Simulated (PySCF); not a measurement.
# Magnetic susceptibility: `C[OH]->[Li+](<-[OH]C)(<-[OH]C)<-[OH]C`, [C4H16LiO4]+, charge +1

Cartesian coordinates in Å; atom numbers follow the order of the lines, from 1:
```xyz
25

Li    0.006   -0.441   -0.256
O     0.386   -0.626    1.575
C     1.394    0.089    2.273
H     0.026   -1.270    2.191
H     0.980    0.605    3.142
H     1.806    0.822    1.586
H     2.194   -0.579    2.601
O     1.610   -0.421   -1.229
C     2.284    0.764   -1.624
H     2.164   -1.156   -1.504
H     3.269    0.832   -1.156
H     1.678    1.605   -1.300
H     2.399    0.807   -2.710
O    -1.018    1.094   -0.623
C    -1.293    2.212    0.209
H    -1.503    1.231   -1.441
H    -0.965    3.142   -0.260
H    -0.745    2.069    1.135
H    -2.360    2.280    0.434
O    -1.024   -1.923   -0.787
C    -2.352   -2.095   -0.316
H    -0.847   -2.656   -1.382
H    -3.066   -2.088   -1.143
H    -2.570   -1.264    0.348
H    -2.455   -3.031    0.237
```

Total charge +1.

Level of theory: PySCF 2.14.0, GIAO BP86/def2-SVP magnetisability, rotational g tensor and spin-rotation constants, non-relativistic, gas phase. Geometry: GFN2-xTB.

For an ion the centre-of-mass motion in the field is neglected.

(1) What are the magnetisability and the molar susceptibility?

(2) Split it along the inertial axes a, b, c into diamagnetic and paramagnetic parts about the centre of mass, with the quadrupole moment.

(3) And the rotational g tensor?

Results:

(1) Isotropic -1429 × 10⁻³⁰ J/T², or -86.1 × 10⁻⁶ cm³/mol; principal values -1561, -1419, -1307 × 10⁻³⁰ J/T², anisotropy 221 × 10⁻³⁰ J/T² (root of half the summed squared differences of the principal values). The susceptibility is in cgs units.

(2) 
| axis | χ (10⁻⁶ cm³/mol) | diamagnetic (10⁻⁶ cm³/mol) | paramagnetic (10⁻⁶ cm³/mol) | summed x² of all electrons (Å²) | quadrupole Θ (D Å) |
| --- | --- | --- | --- | --- | --- |
| a | -93.5 | -1173.9 | 1080.5 | 218.9 | +2.79 |
| b | -85.8 | -1500.8 | 1414.9 | 141.9 | -0.43 |
| c | -78.8 | -1530.7 | 1451.8 | 134.8 | -2.36 |

Anisotropies 2χaa − χbb − χcc = -22.3 and 2χbb − χaa − χcc = +0.6 × 10⁻⁶ cm³/mol. Θ is traceless in Buckingham's convention.

(3) 
| axis | rotational constant (GHz) | g | nuclear part | electronic part |
| --- | --- | --- | --- | --- |
| a | 1.1542 | +0.0178 | 0.6037 | -0.5859 |
| b | 0.8944 | +0.0114 | 0.6060 | -0.5946 |
| c | 0.8760 | +0.0088 | 0.6062 | -0.5975 |

Asymmetric top; isotopes 12C, 1H, 7Li, 16O; no vibrational averaging.

Run time: the PySCF run behind this (25 atoms in its input) took 57 s of wall time on one thread of Arm Neoverse V1, with a peak memory of 0.71 GiB. The host was shared with other jobs.
